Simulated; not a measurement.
`BCC(B)O`, charge 0, multiplicity 1.

**Question.** Give a relaxed structure at PBE0-D4/def2-TZVP. (Best estimate.)

**Answer.** The calculation gave: 
```xyz
13

B    -0.9010   -1.3322   -1.0409
C    -0.6889   -0.2823    0.0811
C     0.5496    0.6472   -0.0637
B     0.5510    1.3330    1.3248
O     1.7257   -0.0941   -0.3114
H    -0.0749   -1.5536   -1.8839
H    -1.9129   -1.9700   -1.0692
H    -0.5873   -0.9064    0.9907
H    -1.6152    0.2820    0.2453
H     0.3429    1.3447   -0.8881
H     1.2632    0.9289    2.1951
H    -0.2547    2.1890    1.5493
H     1.6024   -0.5864   -1.1291
```
This is one stationary point; other conformers may exist.

Wall time of a run on this molecule (13 atoms): PBE0-D4/def2-TZVP relaxation, 81 s. It ran on 4 threads of Arm Neoverse V2. The host was shared, and the program was a development build.
